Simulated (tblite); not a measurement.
Compound: C8H9F.
Atom-mapped SMILES: `[CH2:1]=[C:2]1[CH2:3][C@H:4]([F:5])[C:6](=[CH2:7])[C:8]1=[CH2:9]` (hydrogens: H10, H11 on C1; H12, H13 on C3; H14 on C4; H15, H16 on C7; H17, H18 on C9)

Computed with GFN2-xTB (tblite), gas phase: L-BFGS steps from a force-field or distance-geometry start until the largest atomic force falls under 0.01 eV/Å.

Step 17: E = -717.9272 eV
```
atom  x, y, z in Å  |  force x, y, z in eV/Å
C1     -2.3152    0.8631    0.1377    0.009  -0.009   0.000
C2     -1.1675    0.2198   -0.0331    0.009   0.029  -0.044
C3     -1.0277   -1.2738   -0.1912    0.027   0.008   0.013
C4      0.4560   -1.5035   -0.4914    0.037   0.004   0.020
F5      0.9039   -2.6865    0.0537    0.032   0.004   0.014
C6      1.1399   -0.2880    0.0841    0.024   0.002  -0.009
C7      2.3296   -0.2616    0.6659   -0.009   0.007  -0.034
C8      0.1751    0.8142   -0.0327    0.028  -0.002   0.025
C9      0.4881    2.0995   -0.1859   -0.008  -0.011   0.030
H10    -2.3528    1.9272    0.2868    0.004   0.017  -0.017
H11    -3.2572    0.3436    0.1523   -0.016  -0.021  -0.025
H12    -1.6826   -1.6736   -0.9639   -0.029  -0.014   0.009
H13    -1.2569   -1.7734    0.7526   -0.066  -0.025   0.008
H14     0.6583   -1.5728   -1.5703   -0.034  -0.029   0.012
H15     2.7162    0.6440    1.1017    0.014  -0.025  -0.018
H16     2.9390   -1.1462    0.7432   -0.017   0.018  -0.020
H17    -0.2701    2.8527   -0.3092    0.034   0.020   0.019
H18     1.5151    2.4215   -0.2118   -0.041   0.026   0.017
```

Step 18: E = -717.9278 eV
```
atom  x, y, z in Å  |  force x, y, z in eV/Å
C1     -2.3147    0.8627    0.1371    0.001  -0.001  -0.011
C2     -1.1664    0.2207   -0.0351   -0.001   0.017  -0.031
C3     -1.0273   -1.2736   -0.1913    0.014   0.002   0.010
C4      0.4567   -1.5038   -0.4904    0.012  -0.005   0.010
F5      0.9029   -2.6866    0.0577    0.036   0.020   0.004
C6      1.1398   -0.2874    0.0843    0.015  -0.003  -0.043
C7      2.3307   -0.2613    0.6625   -0.021   0.001  -0.018
C8      0.1763    0.8154   -0.0330   -0.008  -0.017   0.029
C9      0.4879    2.1014   -0.1833   -0.006  -0.019   0.021
H10    -2.3528    1.9269    0.2872    0.001   0.005  -0.019
H11    -3.2568    0.3422    0.1484    0.000  -0.011  -0.018
H12    -1.6828   -1.6753   -0.9638   -0.009  -0.001   0.031
H13    -1.2565   -1.7718    0.7541   -0.064  -0.014  -0.012
H14     0.6572   -1.5759   -1.5699   -0.022  -0.026   0.031
H15     2.7158    0.6427    1.1005    0.037   0.002  -0.010
H16     2.9371   -1.1468    0.7393    0.011  -0.002  -0.015
H17    -0.2710    2.8541   -0.3072    0.041   0.015   0.022
H18     1.5149    2.4227   -0.2090   -0.036   0.037   0.019
```

Step 19: E = -717.9284 eV
```
atom  x, y, z in Å  |  force x, y, z in eV/Å
C1     -2.3142    0.8622    0.1364   -0.008   0.008  -0.023
C2     -1.1654    0.2216   -0.0375   -0.012  -0.004  -0.006
C3     -1.0267   -1.2733   -0.1910   -0.008  -0.006   0.007
C4      0.4576   -1.5042   -0.4891   -0.019  -0.015   0.000
F5      0.9028   -2.6865    0.0615    0.039   0.030   0.000
C6      1.1400   -0.2868    0.0836    0.002  -0.005  -0.061
C7      2.3316   -0.2609    0.6592   -0.016  -0.005   0.000
C8      0.1774    0.8163   -0.0326   -0.038  -0.023   0.019
C9      0.4876    2.1028   -0.1805   -0.003  -0.018   0.013
H10    -2.3528    1.9268    0.2870   -0.004  -0.008  -0.021
H11    -3.2563    0.3407    0.1445    0.015   0.000  -0.012
H12    -1.6830   -1.6769   -0.9631    0.011   0.012   0.045
H13    -1.2576   -1.7706    0.7552   -0.054   0.001  -0.028
H14     0.6555   -1.5793   -1.5690   -0.009  -0.024   0.037
H15     2.7161    0.6415    1.0992    0.052   0.023  -0.005
H16     2.9355   -1.1472    0.7355    0.034  -0.019  -0.013
H17    -0.2709    2.8557   -0.3050    0.036   0.011   0.025
H18     1.5140    2.4245   -0.2060   -0.019   0.043   0.022
```

Step 20: E = -717.9293 eV
```
atom  x, y, z in Å  |  force x, y, z in eV/Å
C1     -2.3138    0.8618    0.1349   -0.018   0.015  -0.038
C2     -1.1643    0.2228   -0.0410   -0.023  -0.031   0.030
C3     -1.0260   -1.2730   -0.1907   -0.034  -0.014   0.007
C4      0.4584   -1.5051   -0.4874   -0.048  -0.020  -0.008
F5      0.9034   -2.6857    0.0669    0.040   0.034   0.001
C6      1.1404   -0.2861    0.0815   -0.010  -0.003  -0.061
C7      2.3326   -0.2605    0.6546   -0.001  -0.010   0.021
C8      0.1783    0.8171   -0.0318   -0.058  -0.023  -0.003
C9      0.4871    2.1043   -0.1762    0.002  -0.012   0.003
H10    -2.3532    1.9265    0.2865   -0.008  -0.019  -0.024
H11    -3.2555    0.3387    0.1387    0.027   0.012  -0.005
H12    -1.6835   -1.6790   -0.9612    0.028   0.022   0.046
H13    -1.2599   -1.7688    0.7563   -0.039   0.017  -0.035
H14     0.6535   -1.5847   -1.5672    0.005  -0.020   0.029
H15     2.7176    0.6400    1.0972    0.059   0.034  -0.008
H16     2.9340   -1.1481    0.7299    0.052  -0.029  -0.011
H17    -0.2702    2.8581   -0.3012    0.021   0.005   0.030
H18     1.5124    2.4278   -0.2014    0.005   0.041   0.027
```

Task: Estimate the geometry and energy of step 21. (The exact step hangs on the optimiser's Hessian estimate; all steps are aligned on step 20, rigid shifts and turns removed.)

Result: E = -717.9304 eV, largest force 0.089 eV/Å
```
atom  x, y, z in Å  |  force x, y, z in eV/Å
C1     -2.3135    0.8615    0.1318   -0.025   0.019  -0.052
C2     -1.1636    0.2239   -0.0455   -0.027  -0.050   0.068
C3     -1.0255   -1.2725   -0.1902   -0.053  -0.019   0.009
C4      0.4586   -1.5066   -0.4853   -0.061  -0.017  -0.012
F5      0.9048   -2.6840    0.0748    0.035   0.033   0.006
C6      1.1409   -0.2851    0.0776   -0.017   0.001  -0.038
C7      2.3341   -0.2603    0.6485    0.016  -0.015   0.038
C8      0.1786    0.8181   -0.0309   -0.056  -0.013  -0.032
C9      0.4864    2.1062   -0.1700    0.006  -0.003  -0.008
H10    -2.3543    1.9258    0.2856   -0.011  -0.022  -0.029
H11    -3.2543    0.3364    0.1304    0.026   0.020   0.003
H12    -1.6843   -1.6817   -0.9578    0.033   0.026   0.024
H13    -1.2634   -1.7655    0.7573   -0.021   0.025  -0.024
H14     0.6515   -1.5932   -1.5642    0.017  -0.015   0.009
H15     2.7210    0.6382    1.0941    0.056   0.030  -0.022
H16     2.9331   -1.1497    0.7218    0.059  -0.024  -0.010
H17    -0.2690    2.8615   -0.2953   -0.003  -0.001   0.036
H18     1.5102    2.4333   -0.1942    0.027   0.027   0.033
```

The energy changes by -0.0011 eV. The first-order estimate −F·Δx gives -0.0015 eV and the mean of the old and new forces, exact on a quadratic surface, -0.0011 eV. The step makes an angle of 73° with the force vector and moves no atom by more than 0.009 Å.

The cost below is that of the whole relaxation. Hardware: one thread, Intel Xeon at 2.50 GHz (x86_64), no GPU, shared host with 64 logical CPUs at a one-minute load of 54. Cost: 5.2 s wall, 1.9 s CPU.
